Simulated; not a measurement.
Species: As IV. Configuration: [Ar] 3d10 4s2 (the NIST ground configuration).

Calculated with a radial shooting solver on a logarithmic mesh with Libxc functionals: non-relativistic Kohn-Sham, exchange-only B88, spin-unpolarised, spherical densities, point nucleus.

Energy parts (hartree):
| part | energy |
|---|---|
| total | -2232.36874 |
| kinetic | 2232.36874 |
| electron-nucleus | -5305.39071 |
| Hartree | 921.28913 |
| exchange | -80.63590 |

Orbitals (lengths in bohr, moments of r in powers of bohr; <r^-3> diverges for s and p1/2; r(max) is where P^2 peaks):
| orbital | occ. | eigenvalue (hartree) | <r^-3> | r(max) | <1/r> |
|---|---|---|---|---|---|
| 1s | 2 | -425.4231 | - | 0.03062 | 32.50 |
| 2s | 2 | -54.40721 | - | 0.1737 | 7.162 |
| 2p | 6 | -48.79523 | 1041 | 0.1378 | 7.137 |
| 3s | 2 | -7.96185 | - | 0.5309 | 2.329 |
| 3p | 6 | -6.06690 | 143.2 | 0.5247 | 2.211 |
| 3d | 10 | -2.73903 | 17.09 | 0.4750 | 1.921 |
| 4s | 2 | -1.57683 | - | 1.560 | 0.7416 |

The highest occupied level is 4s at -42.908 eV. For comparison, the ionisation energy in NIST's Atomic Spectra Database is 50.2 eV (measured). In exact Kohn-Sham theory the highest level is minus the ionisation energy, but local and semilocal functionals leave it too shallow, through self-interaction and a potential that decays too fast; potentials with the right tail come closer. The electron density at the nucleus is 2.473e+04 e/bohr^3. Summed over all electrons, <r^2> = 16.69 bohr^2, which gives a Langevin (diamagnetic) susceptibility term of -13.2 x 10^-6 cm^3/mol. The density falls to 0.001 e/bohr^3 at r = 3.18 bohr. Virial ratio -V/T = 2.00000.

Time and hardware: the run behind this needed 0.07 s of wall time on one thread (processor not recorded).
